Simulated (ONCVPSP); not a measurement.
# PBE ONCV dataset for scandium, fully relativistic all-electron reference.

* Element: Sc (Z = 21)
* Generator: ONCVPSP 4.0.1
* Type: optimised norm-conserving Vanderbilt (ONCV)
* Functional: PBE
* Relativity: fully relativistic
* Frozen core: [Ar]
* Valence charge: 3
* Reference configuration: 3d1 4s2
* Partial waves: 4s: rc 2.50 bohr, ncon 5, nbas 8, qcut 2.5 1/bohr, 2 projectors, debl 3.9 Ha; p scattering state at 0.26 Ha: rc 1.95 bohr, ncon 4, nbas 7, qcut 4.3 1/bohr, 2 projectors, debl 3.3 Ha; 3d: rc 1.40 bohr, ncon 3, nbas 7, qcut 7.5 1/bohr, local
* Local potential: the d channel
* Core correction: none

Open shells are filled in proportion to 2j + 1.

(1) Does the generator finish with these settings?

## Answers

(1) No. ONCVPSP 4.0.1 stopped with "optimize: ERROR ps0norm > uunorm, code will stop": the continuity conditions at rc already need more norm inside rc than the all-electron wave has, so norm conservation cannot be met. It happened in the p channel.

Cost: the ONCVPSP run behind this lasted 0.64 s of wall time on one thread (processor not recorded).
